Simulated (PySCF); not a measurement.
# Radial density of No⁸⁸⁺ (nobelium, charge +88)

UHF, [Ne] 3s2 3p2, high-spin 3P determinant. Calculation: PySCF 2.14, in an even-tempered Gaussian basis (16 s from 35 bohr⁻², ratio 2.5; 13 p from 45 bohr⁻², ratio 2.5; 4 d from 170 bohr⁻², ratio 2.7; 4 f from 250 bohr⁻², ratio 2.7); scalar relativity by spin-free X2C-1e.

```csv
r (bohr),4πr²ρ (e/bohr),4πr²(ρα − ρβ)
0.0144,120.7,4.9100
0.0242,151.9,8.4063
0.0407,170.1,3.5360
0.0684,70.89,3.2761
0.115,45.86,20.1947
0.194,7.891,4.3620
0.326,0.06333,0.0371
```

Densities and radii are taken from the X2C orbitals without a picture-change correction, which distorts them close to the nucleus.

Spin-orbit coupling is strong in this species (close to jj coupling), so the high-spin LS determinant is a model state, not a physical level.
